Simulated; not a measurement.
Values are calculated unless marked as measured or tabulated.
Ts I, configuration [Rn] 5f14 6d8 7s2 7p5 6f2 (a chosen configuration; the ground configuration is not known). Level of theory: scalar-relativistic Kohn-Sham, PBE, spin-polarised, spherical densities, point nucleus; open shells are filled with parallel spins first (spin-orbit coupling, left out, can overturn this in heavy ions) (a radial shooting solver on a logarithmic mesh with Libxc functionals).

Radial electron density D(r) = 4 pi r^2 rho(r):

```
   r/bohr * D(r) (the largest magnitude, 247, reaches the edge; | marks zero)
0.0007346 |                *
 0.001045 |                     *
 0.001497 |                            *
 0.002146 |                                   *
 0.003051 |                                        *
 0.004373 |                                          *
 0.006219 |                                        *
 0.008913 |                                   *
  0.01267 |                                  *
  0.01817 |                                           *
  0.02604 |                                                      *
  0.03702 |                                                  *
  0.05307 |                                           *
  0.07546 |                                                     *
   0.1082 |                                               *
   0.1538 |                                      *
   0.2204 |                                         *
   0.3159 |                    *
   0.4492 |                  *
   0.6439 |            *
   0.9156 |      *
    1.312 |  *
    1.866 | *
    2.675 |*
    3.834 *
    5.451 *
    7.813 *
    11.11 *
    15.92 *
    22.64 *
    32.45 *
```

D(r) has 6 maxima, at r = 0.00430, 0.0284, 0.0851, 0.199, 0.453, 8.53 bohr, and minima at 0.0111, 0.0510, 0.144, 0.374, 6.82 bohr, inside which lie 1.76, 10.35, 30.26, 62.95, 115.90 electrons.

Time and hardware: the run behind this needed 0.67 s of wall time on one thread (processor not recorded).
